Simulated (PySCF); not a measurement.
Several orderings of computed values.

All species are isolated and taken at one optimised geometry, non-relativistic unless stated. Electronic properties by PySCF.

Dipoles, sizes and rotational constants follow the conformer. The torsions of the flexible species, by atom-mapped SMILES:
- `[CH2:1]=[CH:2][SiH2:3][C@@H:4]([CH3:5])[C:6]1=[CH:7][SiH2:8][CH2:9]1`: C1–C2–Si3–C4 -142°, C2–Si3–C4–C5 -176°, Si3–C4–C6–C7 99°
- `[CH3:1][O:2][CH2:3][SiH2:4][SiH2:5][CH:6]1[CH2:7][CH2:8]1`: C1–O2–C3–Si4 179°, O2–C3–Si4–Si5 42°, C3–Si4–Si5–C6 55°, Si4–Si5–C6–C7 -152°
- `[CH2:1]=[CH:2][CH2:3][C:4]([CH3:5])([CH3:6])[C:7](=[O:8])[F:9]`: C1–C2–C3–C4 -118°, C2–C3–C4–C5 53°, C3–C4–C7–O8 -10°
- `[CH3:1][C:2]1([CH3:3])[CH2:4][C@:5]1([CH3:6])[C:7](=[O:8])[F:9]`: C4–C5–C7–O8 -18°
- `[CH3:1][CH2:2]/[C:3](=[CH:4]\[SiH3:5])[Si@@H:6]([CH3:7])[OH:8]`: C1–C2–C3–C4 111°, C2–C3–Si6–C7 104°, H–O8–Si6–C3 -57°
- `[CH3:1][C:2]#[C:3][C@@:4]([CH3:5])([SiH3:6])[C@@H:7]([F:8])[SiH3:9]`: C3–C4–C7–F8 -85°
- `[NH2:1][C:2](=[O:3])[Si@@H:4]1[CH2:5][C@H:6]([CH2:7][SiH3:8])[O:9]1`: N1–C2–Si4–C5 75°, C5–C6–C7–Si8 71°, H–N1–C2–O3 -5°, H–N1–C2–O3 -171°

The conformers of `CCC[C@H]1CCCCS1`, `CC1(C(=O)F)CCCC1` and `CC(C)(C=O)[SiH2][SiH2]C(=O)O` aren't listed.

(1) Rank by dipole moment, highest first (PBE0/pcSseg-1 at GFN2-xTB geometries).
A. `p1c(c(C)cpc1Cl)C`
B. `C=CCC(C)(C)C(=O)F`
C. `C=C[SiH2][C@@H](C)C1=C[SiH2]C1`
D. `c1ccc(cc1Cl)F`
E. `C1C(C1)[SiH2][SiH2]COC`

(2) Rank by HOMO energy, highest first (PBE0/pcSseg-1 at GFN2-xTB geometries).
A. `N#Cc1c(F)c(F)c(F)c(F)c1F`
B. `CC1(C(=O)F)CCCC1`
C. `Fc1cc(ccc1)Cl`
D. `C1CCS[C@H](C1)CCC`
E. `C=C[SiH2][C@@H](C)C1=C[SiH2]C1`
F. `[SiH3]/C=C(/[Si@H](O)C)CC`
G. `C=CCC(C)(C)C(=O)F`
H. `CC1(C)C[C@]1(C)C(=O)F`

(3) By how much do the two ends of that ranking differ?

(4) Rank by HOMO–LUMO gap, lowest first (PBE0/pcSseg-1 at GFN2-xTB geometries).
A. `CC(C)(C=O)[SiH2][SiH2]C(=O)O`
B. `CC#C[C@@](C)([SiH3])[C@@H](F)[SiH3]`
C. `CC/C([Si@@H](C)O)=C\[SiH3]`
D. `CC1(C(=O)F)CCCC1`
E. `O=C(F)[C@@]1(C(C)(C)C1)C`
F. `Fc1cccc(Cl)c1`
G. `COC[SiH2][SiH2]C1CC1`

(5) Give the two extremes of that set in kcal/mol.

(6) Rank by smallest rotational constant, highest first (GFN2-xTB).
A. `c1c(cccc1F)Cl`
B. `[CH]1CCCCOC1` [radical]
C. `N#Cc1c(F)c(F)c(F)c(F)c1F`
D. `NC(=O)[Si@@H]1C[C@H](C[SiH3])O1`
E. `C=CCC(C)(C)C(=O)F`

(7) Give the two extremes of that set in cm⁻¹.

Results:

(1) A (4.08 D), B (3.00 D), E (1.93 D), D (1.59 D), C (0.54 D).

(2) D (-6.16 eV), E (-6.93 eV), C (-7.41 eV), F (-7.55 eV), G (-7.69 eV), H (-8.14 eV), A (-8.43 eV), B (-8.64 eV).

(3) By 2.48 eV, between `CCC[C@H]1CCCCS1` and `CC1(C(=O)F)CCCC1`.

(4) A (6.02 eV), F (6.56 eV), C (6.77 eV), B (7.61 eV), E (7.76 eV), G (7.88 eV), D (8.40 eV).

(5) `CC(C)(C=O)[SiH2][SiH2]C(=O)O`: 139 kcal/mol; `CC1(C(=O)F)CCCC1`: 194 kcal/mol.

(6) B (1.866 GHz), E (1.025 GHz), A (0.881 GHz), D (0.502 GHz), C (0.439 GHz).

(7) `N#Cc1c(F)c(F)c(F)c(F)c1F`: 0.0146 cm⁻¹; `[CH]1CCCCOC1` [doublet state]: 0.0622 cm⁻¹.

Run times: 14 timed runs behind this (inputs of 12 to 25 atoms) needed 22 s to 3.2 min of wall time each (median 68 s), on one thread of various Arm Neoverse and Intel Xeon processors (where recorded). Some hosts were shared, so the times are rough.
